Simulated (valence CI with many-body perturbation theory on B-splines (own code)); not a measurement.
**Energy levels of Po11+**

Calculated by relativistic CI+MBPT: five valence electrons over a frozen Dirac-Fock core [Xe] 4f14, radial functions for each j: 7 s, 7 p, 8 d, 6 f, 4 g, 1 h, with the one-electron correlation potential Σ1 (screened to all orders), the two-electron term Σ2, the three-electron term Σ3, Breit, model QED; selected single and double excitations, second order for the rest, scaled by the run's own slope (own B-spline code, finite nucleus).

No measured spectrum was set against this ion. As an estimate, terms of the open shell hold to 2 to 4 % of their energy, and close levels can change places. Among the levels kept, up to 850 cm⁻¹ of a level comes from second order outside the variational space, and about a tenth of that is noise between levels of different J, which matters for small intervals. Only levels of the ground parity were solved; by the run's estimate the other parity begins above the list, which can be wrong where configurations are misplaced.

Levels 1 to 45 of 50, with energies above the lowest level, (5d3/2^4 5d5/2) J=5/2. "Leading %" is the weight of the configuration and term that name the level; weights of strongly mixed levels are sums over their largest components and can fall short, so below about 35 % the name and the second component can differ from the true leading terms, or belong to a minority configuration. In the jj column 3d3/2^4 stands for four electrons in 3d with j = 3/2.

```csv
No.,Configuration,Term,J,E (cm⁻¹),Leading %,g,Second component,Leading jj
1,5d⁵,⁶S,5/2,0,43,1.647,30 % 5d⁵ ⁴P,5d3/2^4 5d5/2 (65 %)
2,5d⁵,⁶S,5/2,23812,29,1.197,25 % 5d⁵ ²F,5d3/2^3 5d5/2^2 (55 %)
3,5d⁵,⁴G,7/2,38966,44,1.146,21 % 5d⁵ ⁴D,5d3/2^3 5d5/2^2 (95 %)
4,5d⁵,⁴D,3/2,40464,44,1.260,34 % 5d⁵ ⁴P,5d3/2^3 5d5/2^2 (94 %)
5,5d⁵,⁴G,11/2,42244,50,1.153,33 % 5d⁵ ²H,5d3/2^3 5d5/2^2 (92 %)
6,5d⁵,⁴G,9/2,45916,52,1.158,18 % 5d⁵ ⁴F,5d3/2^3 5d5/2^2 (83 %)
7,5d⁵,⁴D,5/2,47063,38,1.129,25 % 5d⁵ ⁴G,5d3/2^3 5d5/2^2 (68 %)
8,5d⁵,⁴P,1/2,49922,54,1.779,27 % 5d⁵ ⁴D,5d3/2^3 5d5/2^2 (74 %)
9,5d⁵,²F,7/2,56444,30,1.129,25 % 5d⁵ ⁴F,5d3/2^3 5d5/2^2 (83 %)
10,5d⁵,²D,5/2,62232,37,1.225,16 % 5d⁵ ⁴G,5d3/2^2 5d5/2^3 (58 %)
11,5d⁵,⁴D,7/2,68504,46,1.210,28 % 5d⁵ ⁴G,5d3/2^2 5d5/2^3 (87 %)
12,5d⁵,²D,3/2,69285,50,0.797,25 % 5d⁵ ⁴F,5d3/2^3 5d5/2^2 (60 %)
13,5d⁵,²I,11/2,70730,57,1.062,37 % 5d⁵ ⁴G,5d3/2^2 5d5/2^3 (93 %)
14,5d⁵,²G,9/2,73552,43,1.149,41 % 5d⁵ ⁴G,5d3/2^2 5d5/2^3 (83 %)
15,5d⁵,⁴D,1/2,74208,70,0.700,18 % 5d⁵ ⁴P,5d3/2^2 5d5/2^3 (91 %)
16,5d⁵,⁴P,3/2,77692,52,1.197,33 % 5d⁵ ⁴F,5d3/2^2 5d5/2^3 (91 %)
17,5d⁵,²I,13/2,78159,99,1.076,,5d3/2^2 5d5/2^3 (99 %)
18,5d⁵,²F,5/2,80216,40,1.011,22 % 5d⁵ ⁴D,5d3/2^2 5d5/2^3 (87 %)
19,5d⁵,²H,9/2,88409,51,1.111,47 % 5d⁵ ⁴F,5d3/2^2 5d5/2^3 (98 %)
20,5d⁵,²G,7/2,90277,60,0.994,33 % 5d⁵ ²F,5d3/2^2 5d5/2^3 (97 %)
21,5d⁵,⁴F,5/2,91593,56,1.035,21 % 5d⁵ ²D,5d3/2^2 5d5/2^3 (91 %)
22,5d⁵,²D,3/2,96246,84,0.811,9 % 5d⁵ ⁴F,5d3/2^2 5d5/2^3 (60 %)
23,5d⁵,²S,1/2,100130,51,1.869,25 % 5d⁵ ⁴P,5d3/2^2 5d5/2^3 (58 %)
24,5d⁵,²F,7/2,100160,46,1.063,36 % 5d⁵ ²G,5d3/2^2 5d5/2^3 (83 %)
25,5d⁵,⁴P,5/2,103970,35,1.228,28 % 5d⁵ ²F,5d3/2 5d5/2^4 (82 %)
26,5d⁵,²G,9/2,109230,61,1.103,21 % 5d⁵ ²H,5d3/2^2 5d5/2^3 (77 %)
27,5d⁵,⁴F,7/2,114240,34,1.195,31 % 5d⁵ ²F,5d3/2 5d5/2^4 (95 %)
28,5d⁵,²H,11/2,118160,62,1.069,25 % 5d⁵ ²I,5d3/2 5d5/2^4 (96 %)
29,5d⁵,²D,3/2,119580,54,0.892,21 % 5d⁵ ⁴D,5d3/2 5d5/2^4 (82 %)
30,5d⁵,²D,5/2,126470,65,1.133,23 % 5d⁵ ²F,5d3/2 5d5/2^4 (60 %)
31,5d⁵,²G,9/2,128750,76,1.112,10 % 5d⁵ ²H,5d3/2 5d5/2^4 (74 %)
32,5d⁵,²P,3/2,130860,78,1.219,17 % 5d⁵ ²D,5d3/2^2 5d5/2^3 (86 %)
33,5d⁵,²D,5/2,133590,61,1.106,24 % 5d⁵ ²F,5d3/2^2 5d5/2^3 (41 %)
34,5d⁵,²G,7/2,136470,68,0.971,25 % 5d⁵ ²F,5d3/2 5d5/2^4 (87 %)
35,5d⁵,²P,1/2,149730,73,0.985,21 % 5d⁵ ²S,5d3/2 5d5/2^4 (72 %)
36,5d⁵,²D,5/2,167220,68,1.169,13 % 5d⁵ ²F,5d5/2^5 (64 %)
37,5d⁵,²D,3/2,167660,77,0.882,17 % 5d⁵ ²P,5d3/2 5d5/2^4 (86 %)
38,5d⁴6s,⁴P,1/2,365840,40,2.604,39 % 5d⁴6s ⁶D,5d3/2^4 6s (84 %)
39,5d⁴6s,⁶D,3/2,386670,70,1.791,23 % 5d⁴6s ⁴P,5d3/2^3 5d5/2 6s (87 %)
40,5d⁴6s,⁴D,1/2,398180,43,1.023,31 % 5d⁴6s ²P,5d3/2^3 5d5/2 6s (83 %)
41,5d⁴6s,⁶D,5/2,398660,73,1.556,8 % 5d⁴6s ⁴D,5d3/2^3 5d5/2 6s (58 %)
42,5d⁴6s,⁶D,7/2,404500,51,1.381,21 % 5d⁴6s ⁴F,5d3/2^3 5d5/2 6s (66 %)
43,5d⁴6s,⁴F,9/2,405600,34,1.302,29 % 5d⁴6s ⁶D,5d3/2^3 5d5/2 6s (82 %)
44,5d⁴6s,⁴D,3/2,411960,55,1.084,16 % 5d⁴6s ⁴F,5d3/2^3 5d5/2 6s (79 %)
45,5d⁴6s,⁴H,7/2,412800,32,0.989,16 % 5d⁴6s ²G,5d3/2^3 5d5/2 6s (86 %)
```

The ionisation energy to 5d⁴ ³P0 of the next ion comes out as 209.62 eV (NIST: 209 ± 2.5 eV (theoretical)). All 50 levels together are meant to be complete up to 434080 cm⁻¹.

Timing: the run behind this needed 11 min on one thread of Intel Xeon at 2.3 GHz. The host was shared, so the time is rough.
